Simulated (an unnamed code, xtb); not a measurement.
GFN2-xTB against B3LYP (VWN5)-D3(BJ) for CH6Cl2Si2 (SMILES C[Si]([SiH3])(Cl)Cl), multiplicity 1. Each level is taken at its own relaxed geometries (xtb for GFN2-xTB; the unnamed code for the rest; where no basis is named, def2-TZVP; DFT functionals carry a dispersion term only where D3 is named).

The structure compared is the lowest at B3LYP (VWN5)-D3(BJ) among those that both levels reach and that pass the checks made (modes over 15 cm⁻¹, clear bonding, no singlet with degenerate open orbitals and, where defined, T1 under 0.022 for singlets or 0.03 for open shells and <S²> within 0.1 of the pure value). Its geometry at B3LYP (VWN5)-D3(BJ):

```xyz
11

C     -1.6423    -0.6365    -0.1851
Si    -0.2977     0.6484    -0.1911
Si     1.8394    -0.1147     0.3784
Cl    -0.8191     2.1490     1.1428
Cl    -0.1954     1.4814    -2.0881
H     -2.5969    -0.1867    -0.4635
H     -1.4090    -1.4296    -0.8983
H     -1.7401    -1.0754     0.8098
H      2.7925     1.0168     0.3303
H      2.2589    -1.1651    -0.5808
H      1.8097    -0.6877     1.7459
```
Charge 0, spin multiplicity 1.

| quantity | GFN2-xTB | B3LYP (VWN5)-D3(BJ) | GFN2-xTB − B3LYP (VWN5)-D3(BJ) |
|---|---|---|---|
| mean Cl–Si bond (Å) | 2.045 | 2.074 | -0.029 |
| mean C–H bond (Å) | 1.087 | 1.092 | -0.005 |
| mean C–Si bond (Å) | 1.908 | 1.860 | +0.048 |
| mean Si–H bond (Å) | 1.465 | 1.482 | -0.017 |
| mean Si–Si bond (Å) | 2.325 | 2.340 | -0.015 |
| highest mode (cm⁻¹) | 3043 | 3115 | -72 |
| harmonic zero-point energy (kcal/mol) | 39.97 | 41.18 | -1.22 |

The ab initio and DFT runs are restricted. Only some starts were tried; other isomers or loose complexes may lie lower. Modes are matched by rank, not by symmetry. 

B3LYP (VWN5)-D3(BJ) is itself an approximate functional, so these are differences between two approximations. Differences are taken before rounding.
Bonds are judged by distance (1.2 times the sum of covalent radii, 1.32 for bridging hydrogen, 1.5 where pieces are held stiffly; atoms across a flat four-ring of two O, N, S or halogen bridges, and doubly bridged s-block atoms, are not joined).
